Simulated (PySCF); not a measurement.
**How methods differ on the ionisation energy of No⁹²⁺**

No⁹²⁺ [Ne] (1S) → No⁹³⁺ [He] 2s2 2p5 (2P), as a difference of total energies. Computed with PySCF 2.14 in an even-tempered Gaussian basis (18 s from 87 bohr⁻², ratio 2.2; 14 p from 110 bohr⁻², ratio 2.2; 5 d from 430 bohr⁻², ratio 2.4; 5 f from 650 bohr⁻², ratio 2.4; 4 g from 970 bohr⁻², ratio 2.4), with the spin-free X2C one-electron Hamiltonian (Gaussian nucleus). Correlated levels: nothing frozen; virtual orbitals above 40 to 60 times the deepest correlated orbital energy dropped. The calculations carry no spin-orbit coupling.

| method | ionisation energy (eV) |
| --- | --- |
| UHF | 33531.9 |
| LDA | 33520.5 |
| PBE | 33524.5 |
| PBE0 | 33526.8 |
| r2SCAN | 33534.0 |
| TPSS | 33525.2 |
| B2PLYP | 33530.4 |
| MP2 (all electrons) | 33534.1 |
| SCS-MP2 (all electrons) | 33533.9 |

How much does correlation contribute at MP2 (all electrons)?

33534.1 − (33531.9) = 2.2 eV, measured against UHF.

A first-order spin-orbit estimate (lowest level to lowest level, LS coupling) adds -1860.5 eV.

For this ion Breit and QED terms and the two-electron picture change, all absent here, outweigh the differences among the correlated methods.

For comparison: 31700 ± 400 eV (theoretical estimate listed by NIST; NIST Atomic Spectra Database, ionization energies).
